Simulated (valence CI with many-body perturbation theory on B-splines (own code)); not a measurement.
E1 transitions of Cn LXXX

Level of theory: configuration interaction combined with many-body perturbation theory (CI+MBPT): five valence electrons over a frozen Dirac-Fock core [Ar] 3d10, a basis of 11 s, 11 p, 10 d, 8 f, 5 g, 2 h functions for each j, with the one-electron correlation potential Σ1, the two-electron term Σ2, the three-electron term Σ3, Breit, model QED; selected CI, second order for the rest, scaled by the run's own slope (own B-spline code, finite nucleus).

No measured spectrum was set against this ion. As an estimate, large intervals hold to a few tenths of a per cent, small ones and those within an open d or f shell to about a per cent. Among the levels kept, up to 2300 cm⁻¹ of a level comes from second order outside the variational space, and about a tenth of that is noise between levels of different J, which matters for small intervals. The start configuration was taken from a lighter ion of the sequence.

Lines 51 to 100 of 574 in falling wavelength, among levels below 19035 × 10³ cm⁻¹, chosen from the strongest by gf and those to the six lowest levels. Wavelengths and rates use the calculated energies. Electric multipoles are in the length gauge, E1 and E2 with the static RPA response of the core. Weak lines are less certain than strong ones. Lines between different terms over intervals too small for the method are left out, as are lines whose strength nearly cancels. The highest levels of a list are the least certain.

Levels are named by their leading jj configuration (3d3/2^4 stands for four electrons in 3d with j = 3/2), which in mixed levels can hold well under half, so a name can repeat and another be missing. Letters in brackets count levels of one name in rising energy.

```csv
λ vac (nm),Upper,Lower,A (s⁻¹),S (a.u.) with core polarisation,S without
5.824,(4s 4p1/2^2 4p3/2 4d3/2) J=7/2,(4s^2 4p1/2 4p3/2 4d3/2) J=7/2,4.59e+10,3.58e-02,3.75e-02
5.822,(4s 4p1/2^2 4d3/2 4f5/2) J=5/2 [a],(4s^2 4p1/2 4d3/2 4f5/2) J=5/2 [a],5.44e+10,3.18e-02,3.33e-02
5.816,(4s 4p1/2^2 4p3/2 4f7/2) J=5/2 [a],(4s^2 4p1/2 4p3/2 4f7/2) J=7/2 [b],3.40e+10,1.98e-02,2.08e-02
5.816,(4s 4p1/2^2 4d3/2 4f7/2) J=9/2 [a],(4s^2 4p1/2 4d3/2 4f7/2) J=7/2 [a],3.81e+10,3.70e-02,3.87e-02
5.816,(4s 4p1/2^2 4d3/2 4f7/2) J=7/2 [a],(4s^2 4p1/2 4d3/2 4f7/2) J=7/2 [a],4.13e+10,3.21e-02,3.37e-02
5.815,(4s 4p1/2^2 4p3/2^2) J=5/2,(4s^2 4p1/2 4p3/2^2) J=3/2,5.02e+10,2.92e-02,3.07e-02
5.794,(4s 4p1/2^2 4p3/2 4d5/2) J=5/2 [a],(4s^2 4p1/2 4p3/2 4d5/2) J=3/2 [a],5.49e+10,3.16e-02,3.32e-02
5.785,(4s 4p1/2^2 4d3/2 4d5/2) J=9/2,(4s^2 4p1/2 4d3/2 4d5/2) J=9/2,4.64e+10,4.43e-02,4.65e-02
5.783,(4s 4p1/2^2 4p3/2 4d5/2) J=7/2 [b],(4s^2 4p1/2 4p3/2 4d5/2) J=5/2 [b],2.67e+10,2.04e-02,2.14e-02
5.783,(4s 4p1/2^2 4d5/2^2) J=1/2,(4s^2 4p1/2 4d5/2^2) J=1/2,1.13e+11,2.16e-02,2.27e-02
5.773,(4s 4p1/2^2 4p3/2 4f5/2) J=7/2 [b],(4s^2 4p1/2 4d3/2 4d5/2) J=7/2 [b],2.82e+10,2.14e-02,2.25e-02
5.771,(4s 4p1/2^2 4d3/2 4f7/2) J=9/2 [a],(4s^2 4p1/2 4d3/2 4f7/2) J=9/2 [a],5.27e+10,5.00e-02,5.24e-02
5.770,(4s 4p1/2^2 4d3/2 4f7/2) J=7/2 [a],(4s^2 4p1/2 4d3/2 4f7/2) J=9/2 [a],4.31e+10,3.27e-02,3.43e-02
5.770,(4s 4p1/2^2 4d3/2 4f7/2) J=5/2 [a],(4s^2 4p1/2 4d3/2 4f7/2) J=5/2 [a],3.97e+10,2.26e-02,2.37e-02
5.758,(4s 4p1/2^2 4d3/2 4d5/2) J=5/2 [a],(4s^2 4p1/2 4d3/2 4d5/2) J=7/2 [a],3.45e+10,1.95e-02,2.04e-02
5.750,(4s 4p1/2^2 4d3/2 4f5/2) J=7/2 [a],(4s^2 4p1/2 4d3/2 4f5/2) J=9/2,9.43e+10,7.08e-02,7.42e-02
5.723,(4s 4p1/2^2 4p3/2 4d5/2) J=1/2,(4s^2 4p1/2 4p3/2 4d5/2) J=3/2 [b],9.39e+10,1.74e-02,1.82e-02
5.687,(4s 4p1/2^2 4d3/2 4f7/2) J=11/2,(4s^2 4p1/2 4d3/2 4f7/2) J=11/2,5.55e+10,6.04e-02,6.33e-02
5.678,(4s 4p1/2^2 4p3/2 4d5/2) J=3/2 [b],(4s^2 4p1/2 4p3/2 4d5/2) J=1/2,4.72e+10,1.71e-02,1.79e-02
5.678,(4s 4p1/2^2 4d3/2^2) J=5/2,(4s^2 4p1/2 4d3/2^2) J=5/2,6.42e+10,3.48e-02,3.65e-02
5.677,(4s 4p1/2^2 4p3/2 4f7/2) J=5/2 [a],(4s^2 4p1/2 4p3/2 4f7/2) J=7/2 [a],3.15e+10,1.71e-02,1.79e-02
5.674,(4s 4p1/2^2 4d3/2 4f5/2) J=5/2 [b],(4s^2 4p1/2 4d3/2 4f5/2) J=7/2 [a],7.41e+10,4.01e-02,4.20e-02
5.661,(4s 4p1/2^2 4d3/2 4f7/2) J=7/2 [b],(4s^2 4p1/2 4d3/2 4f7/2) J=5/2 [a],3.74e+10,2.68e-02,2.80e-02
5.653,(4s 4p1/2^2 4p3/2^2) J=1/2,(4s^2 4p1/2 4p3/2^2) J=1/2,1.12e+11,2.00e-02,2.10e-02
5.633,(4s 4p1/2^2 4p3/2 4d5/2) J=3/2 [b],(4s^2 4p1/2 4p3/2 4d5/2) J=3/2 [b],6.43e+10,2.27e-02,2.38e-02
5.612,(4s 4p1/2^2 4d5/2^2) J=3/2,(4s^2 4p1/2 4d5/2^2) J=5/2,1.01e+11,3.53e-02,3.71e-02
5.604,(4s 4p1/2^2 4d3/2 4f7/2) J=9/2 [b],(4s^2 4p1/2 4d3/2 4f7/2) J=11/2,8.94e+10,7.76e-02,8.14e-02
5.601,(4s 4p1/2^2 4d3/2 4f7/2) J=5/2 [b],(4s^2 4p1/2 4d3/2 4f7/2) J=3/2,4.02e+10,2.09e-02,2.19e-02
5.592,(4s 4p1/2^2 4p3/2 4d5/2) J=3/2 [a],(4s^2 4p1/2 4p3/2 4d5/2) J=5/2 [a],8.41e+10,2.90e-02,3.05e-02
5.542,(4s 4p1/2^2 4d3/2 4f5/2) J=7/2 [b],(4s^2 4p1/2 4d3/2 4f5/2) J=7/2 [a],5.09e+10,3.42e-02,3.58e-02
5.538,(4s 4p1/2^2 4p3/2 4f7/2) J=5/2 [b],(4s^2 4p1/2 4p3/2 4f7/2) J=3/2,7.79e+10,3.92e-02,4.10e-02
5.522,(4s 4p1/2^2 4d3/2 4d5/2) J=7/2 [b],(4s^2 4p1/2 4d3/2 4d5/2) J=9/2,8.24e+10,5.48e-02,5.75e-02
5.519,(4s 4p1/2^2 4d5/2^2) J=7/2,(4s^2 4p1/2 4d5/2^2) J=9/2,1.00e+11,6.66e-02,6.98e-02
5.506,(4s 4p1/2^2 4p3/2 4d5/2) J=7/2 [a],(4s^2 4p1/2 4p3/2 4d5/2) J=9/2,3.97e+10,2.62e-02,2.74e-02
5.504,(4s 4p1/2^2 4d3/2 4f7/2) J=7/2 [b],(4s^2 4p1/2 4d3/2 4f7/2) J=9/2 [a],4.30e+10,2.83e-02,2.97e-02
5.488,(4s 4p1/2^2 4p3/2 4f7/2) J=5/2 [b],(4s^2 4p1/2 4p3/2 4f7/2) J=5/2 [b],6.95e+10,3.40e-02,3.56e-02
5.484,(4s 4p1/2^2 4d3/2 4f7/2) J=11/2,(4s^2 4p1/2 4d3/2 4f7/2) J=9/2 [a],1.73e+10,1.69e-02,1.77e-02
5.484,(4s 4p1/2^2 4d3/2 4f5/2) J=9/2,(4s^2 4p1/2 4d3/2 4f5/2) J=9/2,6.63e+10,5.40e-02,5.65e-02
5.442,(4s 4p1/2^2 4d5/2^2) J=7/2,(4s^2 4p1/2 4d5/2^2) J=7/2,3.60e+10,2.29e-02,2.40e-02
5.422,(4s 4p1/2^2 4p3/2 4f7/2) J=7/2 [b],(4s^2 4p1/2 4p3/2 4f7/2) J=9/2 [b],8.45e+10,5.32e-02,5.57e-02
5.416,(4s 4p1/2^2 4p3/2 4f5/2) J=7/2 [b],(4s^2 4p1/2 4p3/2 4f5/2) J=9/2,1.08e+11,6.79e-02,7.12e-02
5.409,(4s 4p1/2^2 4p3/2 4d5/2) J=5/2 [b],(4s^2 4p1/2 4p3/2 4d5/2) J=7/2 [b],1.12e+11,5.23e-02,5.48e-02
5.387,(4s 4p1/2^2 4p3/2 4f7/2) J=7/2 [b],(4s^2 4p1/2 4p3/2 4f7/2) J=7/2 [b],4.80e+10,2.96e-02,3.10e-02
5.381,(4s 4p1/2^2 4d3/2 4f7/2) J=5/2 [b],(4s^2 4p1/2 4d3/2 4f7/2) J=7/2 [a],3.75e+10,1.73e-02,1.81e-02
5.367,(4s 4p1/2 4p3/2^3) J=1/2,(4s^2 4p3/2^3) J=3/2,1.07e+11,1.63e-02,1.70e-02
5.363,(4s 4p1/2^2 4p3/2 4f7/2) J=9/2 [b],(4s^2 4p1/2 4p3/2 4f7/2) J=11/2,1.11e+11,8.41e-02,8.81e-02
5.341,(4s 4p1/2 4p3/2^3) J=3/2 [b],(4s^2 4p3/2^3) J=3/2,7.13e+10,2.14e-02,2.25e-02
5.335,(4p1/2^2 4p3/2^3) J=3/2,(4s 4p1/2 4p3/2^3) J=5/2,1.21e+11,3.61e-02,3.79e-02
5.329,(4s 4p1/2^2 4d3/2 4d5/2) J=5/2 [b],(4s^2 4p1/2 4d3/2 4d5/2) J=7/2 [a],5.38e+10,2.41e-02,2.53e-02
5.323,(4s 4p1/2^2 4p3/2 4d5/2) J=5/2 [b],(4s^2 4p1/2 4p3/2 4d5/2) J=5/2 [b],3.96e+10,1.77e-02,1.86e-02
```

Timing: a run of the calculation behind this needed 4.4 min on one thread of Arm Neoverse V2. The host was shared with other jobs.
